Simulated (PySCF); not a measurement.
Cu(py)F, C5H5CuFN (singlet state).
Bonds: Cu1–N2, Cu1–F13, N2–C3, N2–C7, C3–C4, C4–C5, C5–C6, C6–C7. Hydrogens: H8 on C3; H9 on C4; H10 on C5; H11 on C6; H12 on C7.

Computed with PBE0-D3(BJ)/def2-SVP geometry optimisation, gas phase (PySCF).

Task: List the bond lengths, angles and torsions at this level.

Result: 
```csv
bond,length (bohr)
Cu1–N2,3.559
Cu1–F13,3.303
"N2–C3, N2–C7",2.539
"C3–C4, C6–C7",2.624
"C3–H8, C7–H12",2.064
"C4–C5, C5–C6",2.632
"C4–H9, C6–H11",2.062
C5–H10,2.064
```

Bonds in one row agree within 0.02 bohr and their mean is given. A selection of angles:
```csv
angle,degrees
N2–Cu1–F13,179.5
Cu1–N2–C3,120.8
C3–N2–C7,118.5
N2–C3–C4,122.5
N2–C3–H8,116.3
C4–C3–H8,121.2
C3–C4–C5,118.9
C3–C4–H9,119.6
C5–C4–H9,121.5
C4–C5–C6,118.6
C4–C5–H10,120.7
N2–C7–C6,122.5
```

Torsions: Cu1–N2–C3–C4 180° (antiperiplanar); Cu1–N2–C7–C6 180° (antiperiplanar); N2–C3–C4–C5 0° (synperiplanar); C3–C4–C5–C6 0° (synperiplanar); C4–C5–C6–C7 0° (synperiplanar); C5–C6–C7–N2 0° (synperiplanar).

N2 (nitrogen bonded to 2 C and Cu) is planar (angles 120.8°, 120.7° and 118.5°, sum 360.0°, 0.00 Å off the plane of its three neighbours). The 8 heavy atoms lie in one plane (0.001 Å rms). All 4 C–C bonds measure 1.389 to 1.393 Å.

Point group: C2v (tolerance 0.08 Å). No frequency check.

Hardware: one thread, Intel Xeon at 2.70 GHz (x86_64), shared host with 64 logical CPUs at a one-minute load of 61. Cost: 3.9 min, 0.63 GiB resident at most. This is the geometry optimisation.
